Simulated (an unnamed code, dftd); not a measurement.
Species: C3H8O2, charge 0, singlet. C3H8O2 (SMILES COCOC).
B3LYP-D3(BJ)/def2-TZVP minimum from the unnamed code (the gauche–anti conformer of dimethoxymethane, to which all values below refer; the gauche–gauche conformer lies lower):
```xyz
13

C      1.8674     0.7502     0.2176
O      1.2912    -0.5487     0.1998
C     -0.0667    -0.5634     0.4495
O     -0.7616     0.0474    -0.6175
C     -2.1498     0.1344    -0.3802
H      1.6532     1.2567     1.1667
H      1.4942     1.3614    -0.6062
H      2.9426     0.6172     0.1167
H     -0.3599    -1.6156     0.5437
H     -0.3055    -0.0277     1.3868
H     -2.5951     0.6234    -1.2444
H     -2.6023    -0.8585    -0.2612
H     -2.3693     0.7262     0.5181
```

Property: enthalpy of formation at 298 K (by atomisation, with harmonic B3LYP-D3(BJ) thermal terms and the atoms' measured values of the G2/97 table; no spin-orbit terms), in kJ/mol. Radicals and triplets start from unrestricted determinants; spin-orbit coupling is neglected. Correlated methods leave the cores frozen. Rows without X2C or -DK are non-relativistic. CBS(X,Y): correlation extrapolated as X^-3, Hartree-Fock from the larger set. A bracket is a step between two methods taken in the basis named. The functionals are non-relativistic, so their misses hold any scalar relativity. Double hybrids freeze cores in their MP2 part. 'core' is core correlation in cc-pwCVTZ, 'X2C' scalar relativity in cc-pVTZ-DK, both at CCSD(T). Where a partner has so few electrons that a lower coupled-cluster level is exact, that level stands in.

```
level                                                                            program  enthalpy of formation at 298 K (kJ/mol)  difference against the last row
------------------------------------------------------------------------  --------------  ---------------------------------------  -------------------------------
PBE/def2-TZVPD                                                                   unnamed                                   -429.5                            -79.8
PBE0-D4/def2-TZVPD                                                       unnamed + dftd4                                   -344.2                              5.5
PBE0/def2-TZVPD                                                                  unnamed                                   -328.4                             21.3
CAM-B3LYP-D4/def2-TZVPD                                                  unnamed + dftd4                                   -364.1                            -14.4
B2PLYP-D3(BJ)/def2-TZVPD                                                 unnamed + dftd3                                   -286.6                             63.1
MP2/cc-pVTZ                                                                      unnamed                                   -288.7                             61.0
CCSD/cc-pVTZ                                                                     unnamed                                   -146.0                            203.7
CCSDT(Q)/cc-pVDZ                                                                 unnamed                                     33.4                            383.1
CCSD(T)/CBS(cc-pVTZ,cc-pVQZ) + [CCSDT(Q) - CCSD(T)]/cc-pVDZ + core + X2C         unnamed                                   -349.7                              0.0
```

The unnamed code is a program for electronic structure.
